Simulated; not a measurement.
The numbers below are computed, except where a source is named.
Md+, 100 electrons, occupied as [Rn] 5f13 7s1. Level of theory: scalar-relativistic Kohn-Sham, LDA (Slater exchange, VWN5 correlation), spin-unpolarised, spherical densities, finite nucleus; Fermi nuclear charge, rms radius 5.89 fm (estimated from 0.836 A^(1/3) + 0.57 fm) (a radial shooting solver on a logarithmic mesh with Libxc functionals).

Radial electron density D(r) = 4 pi r^2 rho(r):

```
   r/bohr * D(r) (the largest magnitude, 204, reaches the edge; | marks zero)
0.0008021 |       *
0.0009338 |        *
 0.001096 |          *
 0.001286 |            *
 0.001509 |               *
 0.001771 |                 *
 0.002078 |                    *
 0.002419 |                       *
 0.002839 |                           *
 0.003332 |                              *
  0.00391 |                                 *
 0.004588 |                                    *
 0.005384 |                                      *
 0.006268 |                                       *
 0.007356 |                                        *
 0.008632 |                                       *
  0.01013 |                                     *
  0.01189 |                                   *
  0.01395 |                                  *
  0.01637 |                                   *
  0.01906 |                                     *
  0.02236 |                                         *
  0.02625 |                                               *
   0.0308 |                                                    *
  0.03614 |                                                      *
  0.04241 |                                                     *
  0.04938 |                                                *
  0.05794 |                                            *
    0.068 |                                           *
   0.0798 |                                              *
  0.09364 |                                                   *
   0.1099 |                                                     *
   0.1279 |                                               *
   0.1501 |                                       *
   0.1762 |                                  *
   0.2067 |                                    *
   0.2426 |                                       *
   0.2847 |                                     *
   0.3315 |                             *
    0.389 |                   *
   0.4565 |              *
   0.5357 |             *
   0.6286 |             *
   0.7377 |           *
   0.8657 |        *
    1.008 |      *
    1.183 |    *
    1.388 |   *
    1.629 | *
    1.911 |*
    2.243 |*
    2.611 *
    3.064 *
    3.596 *
     4.22 *
    4.952 *
    5.811 *
    6.765 *
    7.939 *
    9.316 *
```

D(r) has 5 maxima, at r = 0.00701, 0.0367, 0.105, 0.251, 0.562 bohr, and minima at 0.0148, 0.0653, 0.182, 0.519 bohr, inside which lie 1.80, 10.74, 30.34, 63.83 electrons.

The run behind this took 1.3 s of wall time on one thread (processor not recorded).
